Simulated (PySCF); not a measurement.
What settings do to a single point of [Pb(OH)3]+

The sound run of [Pb(OH)3]+ (singlet) uses PySCF 2.14.0, RKS r2SCAN, Pb def2-SVP with ECP60, O def2-SVP, H def2-SVP; non-relativistic Hamiltonian with scalar-relativistic core potentials where named; density fitting; no spin-orbit coupling, grid (50, 194), threshold 1e-8 Eh and 55 cycles, at the relaxed geometry:

```xyz
7

Pb    0.0000    0.0000    0.0644
O     2.0217   -0.3476    0.0660
H     2.5113    0.5018    0.0654
O    -0.7099    1.9246    0.0660
H    -1.6902    1.9239    0.0654
O    -1.3118   -1.5771    0.0660
H    -0.8211   -2.4257    0.0654
```

There Pb1 has a Mulliken charge of 1.26 e and the dipole about the centre of mass is 0.01 D. Each run below changes one thing and starts from free metal ions and neutral atoms unless it says otherwise; with 55 cycles, smearing, a level shift and second-order steps follow where DIIS fails, and their cycles count. Energy shifts count from the sound run.

```csv
change,outcome,cycles,energy shift (eV),largest force component (eV/Å),charge on Pb1 (e),dipole about the centre of mass (D)
"charge changed by +1, spin kept, limit 80 cycles",refused,–,–,–,–,–
"start from the bare core Hamiltonian, limit 75 cycles",converged,14,0.0000,0.02,1.26,0.01
```

One further run converged with energy shift (eV) 0.21, largest force component (eV/Å) 0.33, charge on Pb1 (e) 1.26, dipole about the centre of mass (D) 0.02. Which change was it?
A. all coordinates × 0.94
B. threshold 0.0001
C. grid (30, 86)

C.

And the other changes listed?


```csv
change,outcome,cycles,energy shift (eV),largest force component (eV/Å),charge on Pb1 (e),dipole about the centre of mass (D)
threshold 0.0001,converged,6,0.0003,0.02,1.26,0.05
all coordinates × 0.94,converged,9,0.79,3.36,1.31,0.01
```

Forces carry noise of the integration grid, about 0.01 to 0.03 eV/Å.

No frequency check is given that shows the relaxed geometry to be a minimum.

Run times: 6 of the runs behind this (PySCF; inputs of 7 atoms) took 2.8 to 74 s of wall time each (median 4.2 s), on 2 threads of Arm Neoverse V1. The hosts were shared, so the times are rough.
